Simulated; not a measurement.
Reactions of C₂H₉NSSi (`C[Si](C)(N)S`).

Program: an electronic-structure code. Geometries: PBE0-D4/def2-TZVP. ΔE: electronic, gas phase. CCSD(T)/CBS is the MP2 limit (def2-TZVPP, def2-QZVPP) plus CCSD(T) − MP2 in def2-TZVPP, frozen cores. This one scheme is used for every species. Functionals use def2-TZVPP. Elements past krypton have def2 core potentials. For Hf, I, Se, Sn outer-core shells are correlated without core-valence functions, which leaves a few kJ/mol of doubt a bond. Scalar relativity is left out up to krypton. One conformer a species, not always the lowest.

```
                                                                                           reaction  ωB97M-V (kJ/mol)  CCSD/CBS(def2) (kJ/mol)
                                                 `C[Si](C)(N)S` + `FCCI` → `C[SiH](N)S` + `CC(I)CF`                48                       46
                                    `C[Si](C)(N)S` + `C[S][Sn][SH]` → `C[S][Sn][S]C` + `C[SiH](N)S`                89                       87
                     `C[Si](C)(N)S` + `[SH][Al]([SH])[SH]` → `C[Si](C)(S)S` + `[NH2][Al]([SH])[SH]`                16                       16
                                                `C[Si](C)(N)S` + `P[SeH]` → `C[Se]P` + `C[SiH](N)S`                55                       52
                                                       `C[Si](C)(N)S` + HCl → `C[Si](C)(S)Cl` + NH₃               -53                      -51
`C[Si](C)(N)S` + `C[N](C)[Hf]([OH])([Cl])[N](C)C` → `C[O][Hf]([Cl])([N](C)C)[N](C)C` + `C[SiH](N)S`                99                       98
```

Problem. Give the CCSD(T)/CBS values in the same order. (Estimate.)

Solution. Computed: 46, 86, 16, 51, -52, 99 kJ/mol.

Largest T1 diagnostic: 0.016, for `C[S][Sn][SH]`.

Wall-clock times of runs on species here (2 to 25 atoms): PBE0-D4/def2-TZVPP single point (16 runs), 0.2 to 16 s each on 2 to 4 threads, plus one NVIDIA H100 GPU for 3 of the runs; PBE0-D4/def2-TZVP vibrational analysis (10 runs), 1.5 s to 3 min each on 2 to 4 threads, plus one NVIDIA H100 GPU for one of the runs. They ran on various AMD EPYC, Arm Neoverse and Intel Xeon processors (where recorded). Some hosts and some GPUs were shared with other jobs. The program was a development build.
